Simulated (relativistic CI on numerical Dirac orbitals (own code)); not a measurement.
Ac87+: sensitivity of the levels to the model

Base calculation: Dirac-Coulomb-Breit CI, separate exchange-only KLI orbitals for each configuration, QED by a radiative potential, unscaled Slater integrals.

Configuration list: 1s2, 1s 2s, 1s 2p, 1s 3s, 1s 3p, 1s 3d, 1s 4s, 1s 4p, 1s 4d, 1s 4f, 1s 5s, 1s 5p, 1s 5d, 1s 5f, 1s 5g, 1s 6s, 1s 6p, 1s 6d, 2s2. Levels of other configurations are missing.

Variants: (1) non-relativistic limit. Shifts of the energy above 1s2 1S_0, in eV, for the lowest level and the first level of each name with at least 55 % of one term (blank where a level changes its place among those of its configuration and J or its character, or is not in the variant):

```tsv
Level	Base	Δ(1)
1s2 1S_0	0	0
1s 2s 3S_1	88981	-9221
1s 2p 3P°_1	89124	-9275
1s 2s 1S_0	89216	-9352
1s 2p 3P°_0	89219	-9370
1s 2p 3P°_2	92848	-12998
1s 2p 1P°_1	92910	-12979
1s 3s 3S_1	106648	-12149
1s 3p 3P°_1	106685	-12161
1s 3p 3P°_0	106709	-12185
1s 3s 1S_0	106710	-12184
1s 3p 3P°_2	107795	-13271
1s 3d 3D_2	107804	-13265
1s 3d 3D_1	107812	-13272
1s 3p 1P°_1	107814	-13269
1s 3d 3D_3	108094	-13555
1s 3d 1D_2	108099	-13558
1s 4s 3S_1	112648	-13003
1s 4p 3P°_1	112662	-13007
1s 4p 3P°_0	112672	-13017
1s 4s 1S_0	112673	-13017
1s 4p 3P°_2	113125	-13470
```

At this charge energies of transitions that change n are usually good to better than 1 %, and those within a shell (Δn = 0) to a few per cent.

Ionisation energy from the two ground configurations alone: base 119939 eV. The NIST ASD value (theoretical) is 119946 eV.

LS names give the leading component of a level, which can be under half, so a name can repeat, a term be missing and a line seem to break the LS rules.

Cost: of two timed runs behind this, the shorter took 0.3 s of wall time and the longer 2.5 s, on one thread (processor not recorded).
